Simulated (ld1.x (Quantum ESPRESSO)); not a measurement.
Building the ultrasoft potential for Ru (LDA (PZ), scalar-relativistic).

- Element: Ru (Z = 44)
- Generator: ld1.x (Quantum ESPRESSO) 7.5
- Type: ultrasoft
- Functional: LDA (PZ)
- Relativity: scalar-relativistic
- Frozen core: [Ar] 3d10
- Valence charge: 16
- Reference configuration: 4s2 4p6 4d7 5s0.75 5p0.25
- Partial waves: 4s (bound): rcut 1.80, rcutus 2.15 bohr; 5s (bound): rcut 1.80, rcutus 2.15 bohr; 4p (bound): rcut 1.90, rcutus 2.25 bohr; 5p (bound): rcut 1.90, rcutus 2.25 bohr; 4d (bound): rcut 1.65, rcutus 2.00 bohr; 4d channel at 4.4 Ry: rcut 1.65, rcutus 2.00 bohr; 4f channel at -0.15 Ry: rcut 1.75, rcutus 2.40 bohr
- Local potential: all-electron potential smoothed inside 1.60 bohr (lloc = -1)
- Core correction: a·sin(br)/r model core, default radius (core density twice the valence density)
- Augmentation charge: PSQ, inside the norm-conserving radii

All-electron outer shells of the reference configuration (LDA (PZ), scalar-relativistic, ld1.x):

| shell | level (eV) | outermost node (bohr) | outermost maximum (bohr) |
| --- | --- | --- | --- |
| 3p | -447.33 | 0.16 | 0.36 |
| 3d | -273.91 | – | 0.30 |
| 4s | -76.87 | 0.48 | 0.91 |
| 4p | -46.96 | 0.49 | 0.98 |
| 4d | -5.81 | 0.48 | 1.21 |
| 5s | -4.82 | 1.24 | 2.69 |
| 5p | -1.30 | 1.41 | 3.82 |

What the tests gave:

- Configuration tests: test run stopped at test 3 of 9 (negative rho)
- Lowest eigenvalue of the overlap operator: -0.90 (p channel); it is negative, so in a basis up to 400 Ry S is not positive definite and the file is unfit for use
- Density cutoff estimated by the generator: 209 Ry

The ghost test of this file was not conclusive. Its overlap operator is not positive definite in a basis up to 400 Ry (lowest eigenvalue s -0.01, p -0.90), so the file is unfit for use: the generalised eigenproblem breaks down once the basis is large enough, and its test numbers describe a broken file.

Generation and tests took about 1.5 s on one core of a shared server CPU.
